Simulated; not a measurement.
The gradient vanishes at this geometry of W(O)3.

```xyz
4

W     -0.1555    -0.2561    -0.2112
O      1.5718    -0.2689    -0.6187
O     -0.4679    -0.7489     1.4648
O     -0.9484     1.2739    -0.6350
```
Charge 0, spin multiplicity 3.

Task: Minimum or saddle, according to PBE/def2-TZVP with def2 ECPs, unrestricted as run?

Result: Minimum. Modes (cm⁻¹): 175, 228, 228, 553, 554, 923. At this level the state lies 39.0 kcal/mol above the end found at multiplicity 1. At this point <S²> = 2.01. Spin–orbit coupling is left out, which matters for heavy atoms.
